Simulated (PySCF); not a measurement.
Lowest singlet excitation (eV) of eight silicon and germanium compounds: TDA-PBE beside TDA-B3LYP, computed with PySCF for isolated molecules in the bases named; differences from unrounded values. The eight are the first of their class met in an unordered collection, after screening for sound electronic states; none was chosen by its value. Each molecule has one DFT geometry for both levels.

```csv
molecule,basis,TDA-B3LYP,TDA-PBE,difference
"C2H4ClNOSi, SMILES O[Si@@]1(Cl)C=NC1",def2-SVPD,4.27,4.13,-0.14
"C3H5ClOSi, SMILES Cl[Si@@H]1CC=CO1",def2-SVPD,5.77,5.18,-0.58
"CH2F4Si, SMILES F[SiH2]C(F)(F)F",def2-SVPD,7.71,6.98,-0.73
"C₂H₉NSi, SMILES CN(C)[SiH3]",def2-SVPD,5.30,4.76,-0.54
"Si(Cl)(Me)(OH)2 (CH₅ClO₂Si), SMILES [Si](C)(O)(Cl)O",def2-SVPD,7.48,6.80,-0.68
"Se(OH)(OSiH3) (H₄O₂SeSi), SMILES O[Se]O[SiH3]",def2-SVPD,3.63,3.47,-0.16
"CH4Cl2GeO, SMILES [CH3][Ge]([OH])([Cl])[Cl]",def2-SVPD,6.38,5.79,-0.59
"C2H7FSi3, SMILES [SiH2](C#C[SiH2][SiH3])F",def2-SVPD,5.13,4.96,-0.17
```

TDA-PBE lies below TDA-B3LYP in 8 and above it in 0 of the eight; the mean signed difference is -0.45 and the largest -0.73 eV.
